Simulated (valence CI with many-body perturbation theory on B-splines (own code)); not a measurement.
Values are calculated unless marked as measured or tabulated.
# At⁵³⁺: what the settings do

Level of theory: relativistic CI+MBPT: four valence electrons over a frozen Dirac-Fock core [Ar] 3d10, radial functions for each j: 6 s, 6 p, 5 d, 3 f, 1 g, with the one-electron correlation potential Σ1, the two-electron term Σ2, the three-electron term Σ3, Breit, model QED; selected CI, second order for the rest, scaled by the run's own slope (own B-spline code, finite nucleus).

No measured spectrum was set against this ion. As an estimate, large intervals hold to a few tenths of a per cent, small ones and those within an open d or f shell to about a per cent.

The reference run has the lowest level (4s^2 4p1/2^2) J=0 and an ionisation energy of 3314.20 eV. Its largest variational space holds 9848 state functions.

Levels are named by their leading jj configuration (3d3/2^4 stands for four electrons in 3d with j = 3/2), which in mixed levels can hold well under half, so a name can repeat and another be missing. Letters in brackets count levels of one name in rising energy.

Changed runs:
A. size limit of the variational space 10000 → 1500
B. orbitals per symmetry with explicit Σ2 and valence Breit (the others get mean screening factors) 5 → 1; scale of Σ1 1 → 0
C. lowest core n in screening and Σ2 1 → 2
D. scale of Σ1 1 → 0 (bad on purpose)

Excitation energies of the reference run in cm⁻¹, and shifts in cm⁻¹:

```tsv
Level	Reference	A	B	C	D
(4s^2 4p1/2 4p3/2) J=1	1590300	-2.7	-2970	+1.7	-3046
(4s^2 4p1/2 4p3/2) J=2	1632440	-8.9	-2980	+1.4	-3050
(4s 4p1/2^2 4p3/2) J=2	2605930	-6.9	-1739	+4.6	-1786
(4s 4p1/2^2 4p3/2) J=1	2749760	-7.5	-1728	+7.7	-1760
(4s^2 4p1/2 4d3/2) J=2	3141960	-7.7	-498	+4.1	-524
(4s^2 4p3/2^2) J=2	3255070	-4.6	-5935	+2.6	-6091
(4s^2 4p1/2 4d3/2) J=1	3328050	-11	-634	+4.6	-633
(4s^2 4p3/2^2) J=0	3345840	+0.1	-5923	+0.6	-6101
(4s^2 4p1/2 4d5/2) J=2	3575730	-10	-1743	+4.2	-1788
(4s^2 4p1/2 4d5/2) J=3	3584930	-7.1	-1734	+4.3	-1775
(4s 4p1/2 4p3/2^2) J=2 [a]	4161080	-4.4	-4617	+4.2	-4746
(4s 4p1/2^2 4d3/2) J=1	4169390	-3.7	+751	+6.3	+726
Ionisation energy (eV)	3314.20	-3e-05	-2.01	+0.00058	-2.05
```

Time and hardware: 5 timed runs behind this needed 30 to 43 s of wall time each (median 39 s), on one thread of Intel Xeon Platinum 8259CL (Skylake/Cascade Lake). The hosts were shared with other jobs.
